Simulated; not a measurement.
Problem. The mean radii <r> (bohr) of the occupied orbitals of an atom or ion are listed with their occupations. Method: non-relativistic Kohn-Sham, LDA (Slater exchange, Perdew-Wang correlation), spin-unpolarised, spherical densities, point nucleus; computed with a radial shooting solver on a logarithmic mesh with Libxc functionals.

orbital  occ.      <r>
1s          2  0.01575
2s          2  0.06582
2p          6  0.05547
3s          2   0.1633
3p          6   0.1547
3d         10   0.1338
4s          2   0.3457
4p          6   0.3442
4d         10   0.3385
4f         14   0.3214
5s          2   0.6921
5p          6   0.7144
5d         10   0.7685
5f          1   0.8993
6s          2    1.301
6p          1    1.365

Name the element and its charge.

Solution. Z = 96, curium, charge +14: Cm14+ in [Hg] 5f1 6p1. The 1s radius gives Z: for a bare nucleus <r> = 1.5/Z, 0.01562 bohr for Z = 96, and screening makes it slightly larger (0.01575 here). The occupations add up to 82, and the charge is Z minus that.

The run behind this took 0.15 s of wall time on one thread (processor not recorded).
